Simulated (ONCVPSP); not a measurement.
Which setting gave this result? (Rn (Z = 86), ONCV)

Base potential:

radon, optimised norm-conserving Vanderbilt (ONCV), made with ONCVPSP 4.0.1 (PBE, scalar-relativistic). Core [Xe] 4f14 5d10, reference 6s2 6p6. Waves: 6s: rc 1.75 bohr, ncon 3, nbas 7, qcut 3 1/bohr, 2 projectors, debl 1 Ha; 6p: rc 1.75 bohr, ncon 4, nbas 7, qcut 3.9 1/bohr, local. Local part: the p channel. Core correction: Teter function, fcfact 1.75, rcfact 1.6.

Cutoffs, loose and tight: the cutoffs (Ha) at which the residual kinetic energy of the hardest occupied pseudo-wave falls to 1 and 0.1 mHa per electron. They do not see the model core or the augmentation charge, which bear on the density cutoff. Test errors are all-electron minus pseudo excitation energies from the reference, over the configurations 6s2 6p5; 6s2 6p4; 6s2 6p3; 6s2 6p5.5; variants that change the core or the reference have their own tests.

Only the fcfact is moved:

```
fcfact  cutoff, loose  cutoff, tight  bound ghosts  largest test error (meV)  median size of the test errors
   1.7          42 Ha          75 Ha          none                      -242                        52.2 meV
     3          42 Ha          75 Ha          none                      -356                        77.3 meV
   4.1          42 Ha          75 Ha          none                      -444                        96.9 meV
   4.7          42 Ha          75 Ha          none                      -484                       106.7 meV
     6          42 Ha          75 Ha          none                      -569                       126.7 meV
   6.6          42 Ha          75 Ha          none                      -604                       135.2 meV
   7.4          42 Ha          75 Ha          none                      -648                       146.0 meV
```

Problem. One more run gave cutoff, loose: 42 Ha; cutoff, tight: 75 Ha; bound ghosts: none; largest test error (meV): -280; median size of the test errors: 60.2 meV. Which value of the fcfact was used?

Solution. 2.1. The median size of the test errors moves one way along this sweep, from 52.2 meV at 1.7 to 146.0 meV at 7.4, which places the run between 1.7 and 3.

Time and hardware: 9 timed runs behind this took 3.1 to 3.3 s of wall time each (median 3.2 s), on one thread (processor not recorded).
